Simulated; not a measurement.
Species: Cf LXXI. Configuration: [Ar] 3d10. All-electron calculation, scalar-relativistic Kohn-Sham, LDA (Slater exchange, VWN5 correlation), spin-polarised, spherical densities, finite nucleus; Fermi nuclear charge, rms radius 5.84 fm (estimated from 0.836 A^(1/3) + 0.57 fm). Program: a radial shooting solver on a logarithmic mesh with Libxc functionals.

Normalised radial functions P(r) = r R(r), r in bohr:

r,2p,3p,3d
0.0007903,0.0347,0.0191,0.0001
0.0008769,0.0409,0.0225,0.0001
0.0009808,0.0487,0.0269,0.0001
0.001088,0.0574,0.0317,0.0002
0.001217,0.0685,0.0378,0.0003
0.001351,0.0806,0.0445,0.0003
0.001499,0.0949,0.0523,0.0004
0.001676,0.1131,0.0623,0.0006
0.00186,0.1330,0.0733,0.0008
0.002081,0.1583,0.0872,0.0010
0.002309,0.1861,0.1024,0.0013
0.002582,0.2212,0.1217,0.0018
0.002865,0.2596,0.1427,0.0023
0.003205,0.3080,0.1693,0.0031
0.003556,0.3607,0.1981,0.0041
0.003946,0.4219,0.2314,0.0054
0.004413,0.4986,0.2732,0.0072
0.004897,0.5813,0.3181,0.0094
0.005477,0.6843,0.3738,0.0126
0.006078,0.7943,0.4330,0.0165
0.006798,0.9300,0.5058,0.0220
0.007543,1.0735,0.5822,0.0286
0.008437,1.2481,0.6745,0.0380
0.009362,1.4300,0.7696,0.0494
0.01039,1.6314,0.8737,0.0640
0.01162,1.8700,0.9950,0.0843
0.01289,2.1107,1.1148,0.1086
0.01442,2.3880,1.2489,0.1420
0.016,2.6589,1.3748,0.1815
0.0179,2.9593,1.5067,0.2351
0.01986,3.2392,1.6194,0.2972
0.02221,3.5314,1.7218,0.3802
0.02465,3.7834,1.7898,0.4746
0.02735,4.0045,1.8214,0.5881
0.03059,4.1933,1.8021,0.7340
0.03394,4.3088,1.7228,0.8932
0.03796,4.3545,1.5591,1.0909
0.04212,4.3133,1.3257,1.2982
0.04712,4.1718,0.9818,1.5439
0.05228,3.9493,0.5778,1.7876
0.05848,3.6181,0.0621,2.0575
0.06489,3.2391,-0.4732,2.3036
0.072,2.8102,-1.0359,2.5312
0.08053,2.3198,-1.6334,2.7377
0.08936,1.8654,-2.1385,2.8757
0.09995,1.4062,-2.5813,2.9481
0.1109,1.0299,-2.8607,2.9315
0.124,0.6945,-2.9903,2.8157
0.1376,0.4534,-2.9424,2.6190
0.154,0.2665,-2.7217,2.3232
0.1708,0.1511,-2.3904,1.9910
0.1895,0.0791,-1.9816,1.6296
0.212,0.0357,-1.5115,1.2403
0.2352,0.0154,-1.0970,0.9072
0.2631,0.0055,-0.7163,0.6031
0.292,0.0019,-0.4440,0.3835
0.3266,0.0005,-0.2405,0.2155
0.3624,0.0001,-0.1231,0.1151
0.4053,0.0000,-0.0531,0.0524
0.4497,0.0000,-0.0215,0.0225

2p: eigenvalue -25766 eV, 0 radial nodes, <r> = 0.0492 bohr, 90 % of the charge inside 0.0806 bohr. 3p: eigenvalue -9759.4 eV, 1 radial node at r = 0.0592 bohr, <r> = 0.136 bohr, 90 % of the charge inside 0.203 bohr. 3d: eigenvalue -8749.8 eV, 0 radial nodes, <r> = 0.123 bohr, 90 % of the charge inside 0.190 bohr.

The run behind this took 0.17 s (wall time) on one thread (processor not recorded).
